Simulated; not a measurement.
Consider the substitution at a C–N bond: `CC[N](C)[InH2]` + `[OH][Al]([F])[F]` → `CC[O][Al]([F])[F]` + `C[NH][InH2]`.

Gas-phase electronic energies from the program, PBE0-D4/def2-TZVP geometries. CBS: MP2 limit from def2 TZ/QZ plus the TZ coupled-cluster correction, frozen cores. DFT in def2-TZVPP. HSE06 is defined as in plane-wave codes. Elements past krypton have def2 core potentials. For In outer-core shells are correlated without core-valence functions, which leaves a few kJ/mol of doubt a bond. One conformer a species, not always the lowest.

```json
{"level": "BLYP-D4", "ΔE (kcal/mol)": "5.1", "difference from CCSD(T)/CBS": "-2.7"}
{"level": "CAM-B3LYP-D4", "ΔE (kcal/mol)": "4.2", "difference from CCSD(T)/CBS": "-3.6"}
{"level": "ωB97X-V", "ΔE (kcal/mol)": "4.9", "difference from CCSD(T)/CBS": "-2.9"}
{"level": "r2SCAN", "ΔE (kcal/mol)": "5.5", "difference from CCSD(T)/CBS": "-2.3"}
{"level": "r2SCANh", "ΔE (kcal/mol)": "5.4", "difference from CCSD(T)/CBS": "-2.4"}
{"level": "HSE06", "ΔE (kcal/mol)": "5.0", "difference from CCSD(T)/CBS": "-2.8"}
{"level": "LC-ωPBE", "ΔE (kcal/mol)": "4.3", "difference from CCSD(T)/CBS": "-3.5"}
{"level": "MP2/def2-SVP", "ΔE (kcal/mol)": "6.3", "difference from CCSD(T)/CBS": "-1.5"}
{"level": "CCSD(T)/def2-SVP", "ΔE (kcal/mol)": "5.0", "difference from CCSD(T)/CBS": "-2.8"}
{"level": "HF/def2-TZVPP", "ΔE (kcal/mol)": "0.4", "difference from CCSD(T)/CBS": "-7.4"}
{"level": "CCSD(T)/CBS", "ΔE (kcal/mol)": "7.8", "difference from CCSD(T)/CBS": "0"}
```

Largest T1 diagnostic among the species: 0.016.

Leaving LDA and LC-ωPBE aside and taking each functional with its dispersion term where it has one, the values, not all of them listed here, spread over 2.9 kcal/mol, from BHLYP-D4 to revPBE-D4. LDA lies +2.8 kcal/mol from PBE without D4. In def2-TZVPP, CCSD(T) changes the Hartree–Fock value by +6.8 kcal/mol (the triples alone add +1.0 kcal/mol) and MP2 changes it by +8.6 kcal/mol. The D4 term adds +1.8 kcal/mol with B3LYP and +1.0 kcal/mol with PBE0; it sums over pairs of atoms, weighted by their polarisabilities, and B3LYP, whose exchange is more repulsive, gets the larger term.

B3LYP here is the variant with VWN-RPA as its local correlation; programs differ in this.

CCSD(T)/CBS has its own doubt, a few kJ/mol and more with outer-core shells, so smaller differences from it don't rank the levels.

Wall-clock times of runs on species here (5 to 15 atoms): revPBE-D4/def2-TZVPP single point (4 runs), 0.85 to 2.3 s each on 2 to 8 threads; PBE-D4/def2-TZVPP single point (4 runs), 1.2 to 2.8 s each on 2 to 8 threads; BHLYP-D4/def2-TZVPP single point (4 runs), 1.5 to 3.5 s each on 2 to 8 threads; B3LYP-D4/def2-TZVPP single point (4 runs), 1.5 to 4.8 s each on 2 to 8 threads; PBE0-D4/def2-TZVP relaxation (4 runs), 12 to 42 s each on 2 to 8 threads; CCSD(T)/def2-TZVPP single point (4 runs), 3.8 s to 6.5 min each on 2 to 8 threads, plus one NVIDIA H100 GPU for one of the runs. They ran on AMD EPYC 7R13 or Arm Neoverse V2 (where recorded). Some hosts and some GPUs were shared, so the times are rough. The program was a development build.
